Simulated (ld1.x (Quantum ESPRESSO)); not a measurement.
## Transferability test, ultrasoft potential for Eu (Z = 63)

ld1.x (Quantum ESPRESSO) 7.5 input, shortened:

```
&input
   title='Eu', zed=63., rel=1, dft='PBE', iswitch=3,
   config='[Xe] 4f7 5d0 6s1 6p1'
 /
 &inputp
   pseudotype=3, tm=.true., lloc=-1, rcloc=2.50,
   nlcc=.false.,
   which_augfun='PSQ', rmatch_augfun=1.05
 /
8
5S  1  0   2.00   0.00  1.75  2.20  0.0
6S  2  0   1.00   0.00  1.75  2.20  0.0
5P  2  1   6.00   0.00  2.25  2.90  0.0
6P  3  1   1.00   0.00  2.25  2.90  0.0
5D  3  2   0.00   0.00  2.55  3.50  0.0
5D  3  2   0.00   0.40  2.55  3.50  0.0
4F  4  3   7.00   0.00  1.10  1.45  0.0
4F  4  3   0.00   1.95  1.10  1.45  0.0
 &test
   configts(1)='4f7 5s2 5p6 5d0 6s1 6p1'
 /
```

Energies are relative to the spin-unpolarised reference configuration 4f7 5s2 5p6 5d0 6s1 6p1; without spin polarisation the order of configurations can differ from experiment.

Its overlap operator is not positive definite in a basis up to 400 Ry (lowest eigenvalue s -0.02, p -2.95), so the file is unfit for use: the generalised eigenproblem breaks down once the basis is large enough, and its test numbers describe a broken file.

```tsv
valence configuration	charge	ΔE all-electron (eV)	error AE − PS (meV)
4f7 5s2 5p6 5d0 6s2 6p0	0	-2.498	+1.1
4f7 5s2 5p6 5d0 6s1 6p0	+1	3.521	-1.2
4f7 5s2 5p6 5d0 6s0 6p0	+2	14.757	-5.7
4f7 5s2 5p5 5d0 6s2 6p0	+1	26.298	-120
4f7 5s1 5p6 5d0 6s2 6p0	+1	47.718	-172
4f7 5s2 5p6 5d0 6s0 6p1	+1	6.730	+16
4f7 5s2 5p6 5d1 6s0 6p0	+1	5.105	-11
```

Levels in the configuration 4f7 5s2 5p5 5d0 6s2 6p0:

```
level  all-electron (eV)  pseudo (eV)
   4f            -13.672      -14.113
   5s            -55.517      -55.657
   5p            -34.152      -34.344
   6s            -10.030      -10.037
```

The ghost test of this file was not conclusive.

The calculation behind this took 3.2 s on one thread (processor not recorded).
